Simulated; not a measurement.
A set of 12 reactions (ligand exchange), with CCSD(T)/CBS values in kJ/mol:

| reaction | ΔE |
| --- | --- |
| `[OH][Sc]([F])[O][SiH3]` + NH₃ → `[NH2][Sc]([OH])[O][SiH3]` + H–F | 117.5 |
| `B[Si](C)(O)F` + H₂S → `B[Si](C)(F)S` + H₂O | 28.8 |
| `CN(C)B(O)O` + `CC(C)[TeH]` → `CC(C)[Te]B(O)O` + `CNC` | 51.7 |
| `C#C[S][GaH][F]` + `CC(C)N` → `CC(C)[NH][GaH][F]` + `C#CS` | 36.0 |
| `B[Si](C)(O)F` + `O[Si](F)(F)Br` → `BO[Si](F)(F)Br` + `C[SiH](O)F` | -166.5 |
| `[AlH2][O][GaH][SiH3]` + `N[SiH](N)N` → `N[SiH](N)N[SiH3]` + `[AlH2][O][GaH2]` | -34.7 |
| `CO[SiH2]CO` + `BS` → `BS[SiH2]OC` + CH₃OH | -77.3 |
| `F[C]1([GeH3])O[SiH2]1` + CH₃OH → `C[O][GeH3]` + `FC1O[SiH2]1` | -40.1 |
| `FC([SiH3])(Cl)Cl` + `NC(N)O` → `NC(O)N[SiH3]` + `FC(Cl)Cl` | -61.6 |
| `[F][AlH][NH]C[SiH3]` + H₂S → `[F][AlH][SH]` + `NC[SiH3]` | -19.4 |
| `OC[SiH2]P` + H₂Te → `OC[SiH2][TeH]` + PH₃ | -39.9 |
| `C[SiH2][CH2][SbH2]` + `S[SiH2]Cl` → `C[SiH2]S[SiH2]Cl` + `[CH3][SbH2]` | -63.0 |

Calculated with an electronic-structure code (gas phase, PBE0-D4/def2-TZVP geometries, no zero-point term in ΔE). CBS: MP2 limit from def2 TZ/QZ plus the TZ coupled-cluster correction, frozen cores. This one scheme is used for every species. Functionals use def2-TZVPP. B3LYP here is the variant with VWN-RPA as its local correlation; programs differ in this. Elements past krypton have def2 core potentials. For Br, Ga, Ge, Sb, Sc, Te outer-core shells are correlated without core-valence functions, which leaves a few kJ/mol of doubt a bond. Scalar relativity is left out up to krypton. Each species was taken in one conformer, which may not be the lowest. Close contacts that the SMILES don't draw, and that count in the energies: S···B 2.10 Å in `B[Si](C)(F)S`.

Task: Give the mean, mean absolute and largest difference (level minus CCSD(T)/CBS, kJ/mol) for: PBE-D4, r2SCAN-D4, PBE0-D4, B3LYP-D4, ωB97X-V, PBE0, B3LYP, HF/def2-TZVPP, SCS-MP2/def2-TZVPP, CCSD(T)/def2-TZVPP, HF/def2-QZVPP, MP2/def2-QZVPP, SCS-MP2/def2-QZVPP, CCSD/CBS(def2). (An estimate is asked.)

Result: The calculation gave: 
| level | mean | mean absolute | largest |
| --- | --- | --- | --- |
| PBE-D4 | 1.1 | 9.5 | -40.8 |
| r2SCAN-D4 | 0.4 | 5.1 | -18.4 |
| PBE0-D4 | 0.4 | 6.1 | -25.1 |
| B3LYP-D4 | 1.9 | 3.8 | 8.9 |
| ωB97X-V | 2.0 | 4.3 | 13.8 |
| PBE0 | 1.1 | 6.9 | -21.0 |
| B3LYP | 3.1 | 6.1 | 13.5 |
| HF/def2-TZVPP | 2.9 | 17.0 | 75.7 |
| SCS-MP2/def2-TZVPP | -1.3 | 4.8 | 10.7 |
| CCSD(T)/def2-TZVPP | 1.0 | 2.8 | 4.3 |
| HF/def2-QZVPP | 2.7 | 17.6 | 77.0 |
| MP2/def2-QZVPP | -3.8 | 4.2 | -9.4 |
| SCS-MP2/def2-QZVPP | -1.9 | 4.6 | -10.3 |
| CCSD/CBS(def2) | 0.9 | 2.2 | 13.0 |

The largest T1 diagnostic in the set is 0.016, for `[OH][Sc]([F])[O][SiH3]` (customary mark 0.02).

CCSD(T)/CBS is a level of theory with its own doubt, and the functionals carry their triple-zeta basis error, so these figures describe this set and don't rank the functionals.

Wall-clock times of runs on species here (2 to 16 atoms): PBE-D4/def2-TZVPP single point (45 runs), 0.2 to 8.5 s each on 2 to 4 threads, plus one NVIDIA H100 GPU for 3 of the runs; B3LYP-D4/def2-TZVPP single point (45 runs), 0.25 to 15 s each on 2 to 4 threads, plus one NVIDIA H100 GPU for 3 of the runs; wB97X-V/def2-TZVPP single point (45 runs), 0.4 to 16 s each on 2 to 4 threads, plus one NVIDIA H100 GPU for 3 of the runs; CCSD(T)/def2-QZVPP single point (10 runs), 0.75 s to 4.3 min each on 2 threads; PBE0-D4/def2-TZVP relaxation (45 runs), 0.6 s to 4.7 min each on 2 to 4 threads, plus one NVIDIA H100 GPU for 3 of the runs; PBE0-D4/def2-TZVP vibrational analysis (41 runs), 0.8 s to 5.7 min each on 2 to 4 threads, plus one NVIDIA H100 GPU for 2 of the runs. They ran on various AMD EPYC, Arm Neoverse and Intel Xeon processors (where recorded). Some hosts and some GPUs were shared with other jobs. The program was a development build.
